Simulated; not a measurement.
Species: Er IV. Configuration: [Kr] 4d10 4f11 5s2 5p5 5f1 (not the ground configuration).

Method: scalar-relativistic Kohn-Sham, PBEsol, spin-unpolarised, spherical densities, finite nucleus; Fermi nuclear charge, rms radius 5.2516 fm; computed with a radial shooting solver on a logarithmic mesh with Libxc functionals.

Energy parts (hartree):
part                       energy
total                 -13077.4246
kinetic                14174.5155
electron-nucleus      -31998.8688
Hartree                 5018.8715
exchange-correlation    -271.9429

Orbitals (lengths in bohr, moments of r in powers of bohr; r(max) is where P^2 peaks; r(90%) holds 90 % of the orbital's charge):
| orbital | occ. | eigenvalue (hartree) | r(90%) | r(max) | <r^2> |
|---|---|---|---|---|---|
| 1s | 2 | -2108.744 | 0.0369 | 0.01287 | 0.0005683 |
| 2s | 2 | -355.5900 | 0.134 | 0.07326 | 0.008840 |
| 2p | 6 | -314.7726 | 0.125 | 0.05957 | 0.007189 |
| 3s | 2 | -80.88460 | 0.330 | 0.2073 | 0.05808 |
| 3p | 6 | -68.46435 | 0.336 | 0.2039 | 0.05846 |
| 3d | 10 | -52.89587 | 0.317 | 0.1664 | 0.04876 |
| 4s | 2 | -17.19608 | 0.730 | 0.4738 | 0.2914 |
| 4p | 6 | -13.10678 | 0.784 | 0.4953 | 0.3302 |
| 4d | 10 | -7.62475 | 0.875 | 0.5114 | 0.3936 |
| 4f | 11 | -1.62705 | 1.28 | 0.5055 | 0.7293 |
| 5s | 2 | -3.31798 | 1.74 | 1.098 | 1.655 |
| 5p | 5 | -2.31600 | 2.03 | 1.241 | 2.211 |
| 5f | 1 | -0.43048 | 6.24 | 3.869 | 20.47 |

The highest occupied level is 5f at -11.714 eV. The density falls to 0.001 e/bohr^3 at r = 4.51 bohr. Summed over all electrons, <r^2> = 50.38 bohr^2, which gives a Langevin (diamagnetic) susceptibility term of -39.9 x 10^-6 cm^3/mol. The electron density at the nucleus is 9.185e+05 e/bohr^3 (large components only).

The run behind this needed 0.16 s of wall time on one thread (processor not recorded).
